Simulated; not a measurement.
Reactions of C₂H₅AlO, SMILES `C=[CH][AlH][OH]`.

Program: an electronic-structure code. Geometries: PBE0-D4/def2-TZVP. ΔE: electronic, gas phase. CCSD(T)/CBS adds triple-zeta CCSD(T) − MP2 to the extrapolated MP2 energy (def2 sets, frozen cores). This one scheme is used for every species. Functionals use def2-TZVPP. For Se outer-core shells are correlated without core-valence functions, which leaves a few kJ/mol of doubt a bond. Scalar relativity is left out up to krypton. Each species was taken in one conformer, which may not be the lowest.

```tsv
reaction	CCSD(T)/CBS(def2) (kJ/mol)
`C=[CH][AlH][OH]` + `CCN` → `[CH3][AlH][OH]` + `C=CCN`	?
`C=[CH][AlH][OH]` + CH₄ → `C=[CH][AlH][CH3]` + H₂O	146
`C=[CH][AlH][OH]` + H₂S → `[OH][AlH][SH]` + `C=C`	?
`C=[CH][AlH][OH]` + `C[SiH](O)F` → `C[Si](O)(F)[AlH][OH]` + `C=C`	25
`C=[CH][AlH][OH]` + `BNC` → `BN(C)C=C` + `[OH][AlH2]`	37
`C=[CH][AlH][OH]` + `BO` → `B[O][AlH][OH]` + `C=C`	-132
`C=[CH][AlH][OH]` + `N[SiH2]S` → `C=CN[SiH2]S` + `[OH][AlH2]`	46
`C=[CH][AlH][OH]` + `C[SeH]` → `C[Se][AlH][OH]` + `C=C`	-113
```

(1) Fill in the missing values. (Estimate.)

Largest T1 diagnostic: 0.014, for `BO`.

## Answers

(1) Computed: `C=[CH][AlH][OH]` + `CCN` → `[CH3][AlH][OH]` + `C=CCN`: +0.1 kJ/mol; `C=[CH][AlH][OH]` + H₂S → `[OH][AlH][SH]` + `C=C`: -108.8 kJ/mol.

Wall times of runs on species here: PBE0-D4/def2-TZVP vibrational analysis (19 runs), 0.8 s to 6.6 min each. They ran on 2 to 4 threads of various AMD EPYC, Arm Neoverse and Intel Xeon processors (where recorded). Some shared hosts; development build.
